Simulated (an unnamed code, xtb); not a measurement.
Pulling on the Si3–H4 bond in CdH4Si (SMILES [SiH3][CdH]) (multiplicity 1 held, fragments rigid). Energies count from the point at 1.487 Å.
Geometry at that point (charge 0, multiplicity 1):
```
atom    x (Å)    y (Å)    z (Å)
----  -------  -------  -------
Cd    -0.5664  -0.3105  -0.0798
H     -2.0453  -1.1213  -0.2881
Si     1.6349   0.8963   0.2303
H      2.2491   0.5938   1.5500
H      1.4709   2.3720   0.1537
H      2.6257   0.5132  -0.8099
```

R- and RO- levels are restricted; in cc, def2 and unpolarised 6-31G sets they are followed outwards from rest. Unrestricted levels (U-) break spin symmetry where that is lower. Active spaces are followed from a long bond inwards. Curves can end on different states.

Frozen-core correlation.

Codes used: unnamed code (Gaussian orbitals); xtb for the GFN methods.  In def2 rows elements past Kr take small-core potentials, without spin–orbit coupling. The GFN methods have no spin term and hold the electronic entropy of 300 K.

```tsv
level	energy at R = 4.758 Å (kJ/mol)
GFN2-xTB	369.7
U-HF/def2-SVP	292.7
R-MP2/def2-SVP	…
R-CCSD/def2-SVP	402.2
U-CCSD/def2-SVP	361.7
R-CCSD(T)/def2-SVP	310.5
FIC-NEVPT4(SD) on CASSCF(2,2)/def2-SVP	359.6
FIC-MRCISD on CASSCF(2,2)/def2-SVP	360.0
FIC-MRCISD+Q on CASSCF(2,2)/def2-SVP	363.1
```

At this distance R-CCSD ends too high and R-CCSD(T) too low beside the multireference rows: this is a failure of restricted coupled cluster for a broken bond, not the bond's true energy.

**Question.** What belongs in the gaps?

**Answer.** 
- R-MP2/def2-SVP, energy at R = 4.758 Å (kJ/mol): 500.4

Doubts at one or more of the structures used: a spin-contaminated determinant (U-HF/def2-SVP, U-CCSD/def2-SVP); a restricted determinant that unrestricted orbitals would lower (R-MP2/def2-SVP, R-CCSD/def2-SVP, R-CCSD(T)/def2-SVP); other coupled-cluster roots lie near (R-CCSD/def2-SVP, R-CCSD(T)/def2-SVP); T1 above 0.05 (R-CCSD/def2-SVP, R-CCSD(T)/def2-SVP).

The unnamed code is a quantum-chemistry and plane-wave program.
